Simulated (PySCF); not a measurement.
# Inner-shell spinors of the heavy atoms in cis-PtCl2(CNMe)2 (C[N+]#[C-]->[Pt]([Cl])([Cl])<-[C-]#[N+]C, C4H6Cl2N2Pt)

Geometry:
| atom | x (Å) | y (Å) | z (Å) |
| --- | --- | --- | --- |
| Pt1 | 1.208 | 1.260 | -0.009 |
| Cl2 | 3.543 | 1.275 | -0.035 |
| Cl3 | 1.100 | 3.593 | -0.028 |
| C4 | -0.697 | 1.344 | 0.006 |
| N5 | -1.856 | 1.456 | 0.009 |
| C6 | -3.234 | 1.731 | 0.019 |
| H7 | -3.390 | 2.819 | 0.000 |
| H8 | -3.695 | 1.318 | 0.928 |
| H9 | -3.716 | 1.284 | -0.862 |
| C10 | 1.386 | -0.639 | 0.003 |
| N11 | 1.552 | -1.792 | 0.005 |
| C12 | 1.875 | -3.159 | 0.003 |
| H13 | 2.966 | -3.277 | -0.063 |
| H14 | 1.407 | -3.656 | -0.859 |
| H15 | 1.518 | -3.633 | 0.928 |

Calculated values (PySCF 2.14 with density-fitted X2C routines): core levels, PBE0/pcSseg-1 (x2c-TZVPall-2c with s functions decontracted on Pt, pcSseg-1 with s functions decontracted on Cl), no solvent, Gaussian nuclear model, PBE0-D3(BJ)/def2-SVP geometry.

Spinor energies are not binding energies: they lack relaxation and carry the functional's self-interaction error, while the splittings of deep shells compare well with spectra.

List the spinor energies −ε of Pt1 between 25 eV and 9 keV with their spin–orbit splittings (spin–orbit X2C-1e with SNSO screening).

Answers


| shell | −ε (eV) | splitting (eV) |
| --- | --- | --- |
| 3s | 3257.6 |  |
| 3p1/2 | 2998.2 | 380.92 |
| 3p3/2 | 2617.2 |  |
| 3d3/2 | 2186.9 | 81.84 |
| 3d5/2 | 2105.1 |  |
| 4s | 710.3 |  |
| 4p1/2 | 599.9 | 91.06 |
| 4p3/2 | 508.8 |  |
| 4d3/2 | 328.0 | 17.16 |
| 4d5/2 | 310.8 |  |
| 4f5/2 | 78.25 | 3.40 |
| 4f7/2 | 74.85 |  |
| 5s | 108.23 |  |
| 5p1/2 | 72.42 | 15.16 |
| 5p3/2 | 57.27 |  |

The PySCF run behind this (15 atoms in its input) took 16 min (wall time) on one thread of Intel Xeon Platinum 8259CL, with a peak memory of 2.4 GiB. The host was shared with other jobs.
